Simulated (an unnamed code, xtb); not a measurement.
GFN2-xTB against PBE0-D3(BJ) for ethylmethylamine (SMILES CCNC), multiplicity 1. Each level is taken at its own relaxed geometries (xtb for GFN2-xTB; the unnamed code for the rest; where no basis is named, def2-TZVP; DFT functionals carry a dispersion term only where D3 is named).

The structure compared is the lowest at PBE0-D3(BJ) among those that both levels reach and that pass the checks made (modes over 15 cm⁻¹, clear bonding, no singlet with degenerate open orbitals and, where defined, T1 under 0.022 for singlets or 0.03 for open shells and <S²> within 0.1 of the pure value). Its geometry at PBE0-D3(BJ):

```xyz
13

C     -1.8437    -0.0132     0.2565
C     -0.4620    -0.4013    -0.2236
N      0.5196     0.5964     0.1444
C      1.8653     0.2372    -0.2392
H     -2.1311     0.9593    -0.1481
H     -2.5861    -0.7524    -0.0510
H     -1.8759     0.0529     1.3484
H     -0.2023    -1.4056     0.1594
H     -0.4599    -0.4833    -1.3166
H      0.4772     0.7558     1.1437
H      1.9374     0.2059    -1.3302
H      2.1934    -0.7454     0.1411
H      2.5681     0.9937     0.1153
```
Charge 0, spin multiplicity 1.

```csv
quantity,GFN2-xTB,PBE0-D3(BJ),GFN2-xTB − PBE0-D3(BJ)
"CCNC (C1) above CCNC (C1) [another conformation, C–C–N–C torsions 64° against 177°] (kcal/mol)",-0.1,1.2,-1.3
mean C–C bond (Å),1.522,1.513,+0.008
mean C–H bond (Å),1.093,1.096,-0.003
mean N–C bond (Å),1.449,1.446,+0.003
mean N–H bond (Å),1.017,1.013,+0.004
highest mode (cm⁻¹),3346,3540,-194
harmonic zero-point energy (kcal/mol),74.32,75.94,-1.62
```

Rows whose sign GFN2-xTB reverses: CCNC (C1) above CCNC (C1) [another conformation, C–C–N–C torsions 64° against 177°].

Energy differences are electronic, without zero-point terms. The ab initio and DFT runs are restricted. Only some starts were tried; other isomers or loose complexes may lie lower. Modes are matched by rank, not by symmetry. 

PBE0-D3(BJ) is itself an approximate functional, so these are differences between two approximations. Differences are taken before rounding.
Bonds are judged by distance (1.2 times the sum of covalent radii, 1.32 for bridging hydrogen, 1.5 where pieces are held stiffly; atoms across a flat four-ring of two O, N, S or halogen bridges, and doubly bridged s-block atoms, are not joined).
